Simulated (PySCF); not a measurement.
**Broadened absorption spectrum of C4H8SSi**

C4H8SSi.
Cartesian coordinates in Å at the GFN2-xTB level; atoms count from 1:
```
atom  x, y, z in Å
C1     2.611   -0.290   -1.160
C2     2.107    0.076   -0.131
Si3    1.237    0.684    1.383
S4    -0.377    1.944    0.719
C5    -1.116    0.944   -0.623
C6    -1.912   -0.235   -0.099
H7     3.072   -0.615   -2.048
H8     0.714   -0.469    2.115
H9     2.073    1.567    2.178
H10   -1.761    1.638   -1.161
H11   -0.308    0.623   -1.280
H12   -1.260   -0.957    0.387
H13   -2.423   -0.730   -0.923
H14   -2.656    0.102    0.620
```

Method used: TDDFT PBE0/def2-SVPD, vertical, gas phase, core orbitals frozen in the response in PySCF.

Computed states:

```
state  E (eV)       f
   S1    5.05   0.012
   S2    5.68  0.0043
   S3    5.79  0.0043
   S4    6.01  0.0051
   S5    6.31   0.015
   S6    6.40   0.013
   S7    6.42   0.011
   S8    6.82   0.026
```

Each state is given a Gaussian of 0.3 eV full width at half maximum, with ε(max) = 2.175×10⁸ f / Δν̃ (Δν̃ the width in cm⁻¹). The width is an assumption, not a result. The curve ends short of the highest state used, and states not computed would add to its high-energy end.

Problem. What does the envelope look like, and where are its maxima?

Solution. 
E (eV), ε (L mol⁻¹ cm⁻¹) and a bar:
```
     4.60          2 
     4.62          4 
     4.65          9 
     4.68         17 
     4.71         33 
     4.74         60 #
     4.77        102 ##
     4.80        165 ###
     4.83        253 ####
     4.86        366 ######
     4.89        501 ########
     4.92        649 ##########
     4.95        795 ############
     4.98        923 ##############
     5.01       1012 ################
     5.04       1051 ################
     5.07       1032 ################
     5.10        959 ###############
     5.13        843 #############
     5.16        701 ###########
     5.19        551 ########
     5.22        411 ######
     5.25        290 ####
     5.28        195 ###
     5.31        127 ##
     5.34         83 #
     5.36         66 #
     5.39         57 #
     5.42         65 #
     5.45         90 #
     5.48        132 ##
     5.51        190 ###
     5.54        263 ####
     5.57        350 #####
     5.60        443 #######
     5.63        536 ########
     5.66        622 ##########
     5.69        691 ###########
     5.72        739 ###########
     5.75        763 ############
     5.78        765 ############
     5.81        751 ############
     5.84        728 ###########
     5.87        702 ###########
     5.90        680 ##########
     5.93        665 ##########
     5.96        658 ##########
     5.99        662 ##########
     6.02        679 ##########
     6.05        719 ###########
     6.08        795 ############
     6.10        872 #############
     6.13       1040 ################
     6.16       1278 ####################
     6.19       1586 ########################
     6.22       1950 ##############################
```

Maxima: 246 nm (5.04 eV), ε about 1100, made up of S1 (100%); 215 nm (5.77 eV), ε about 770, made up of S2 (41%) and S3 (50%) (ε in L mol⁻¹ cm⁻¹; maxima over ε = 5, shares over 10%). At its high-energy end, 6.22 eV, the curve is still rising (ε about 2000, from S5, S6 and S7).

Problem. Coming from long wavelengths, where does ε first pass 100 L mol⁻¹ cm⁻¹?

Solution. At about 260 nm (4.77 eV), 0.28 eV below S1.

Problem. What would ε be at 5.04 eV, the highest of these maxima, with half the width (0.15 eV)?

Solution. About 2100 L mol⁻¹ cm⁻¹ against 1050, a factor of about 1.99; a lone state at its own centre would give exactly 2.

Problem. On this curve, what absorbance would a 10⁻⁴ mol/L sample give at 222 nm over a 1 cm path?

Solution. 222 nm is 5.585 eV, where ε is about 400 L mol⁻¹ cm⁻¹, so A = ε c l ≈ 0.04 (Beer–Lambert, with the gas-phase spectrum and the assumed width).

One conformer stands for the species.

The TDDFT PBE0/def2-SVPD run behind this (14 atoms in its input) needed 21 s on one thread of Arm Neoverse V2, with a peak memory of 0.79 GiB. The host was shared, so the time is rough.
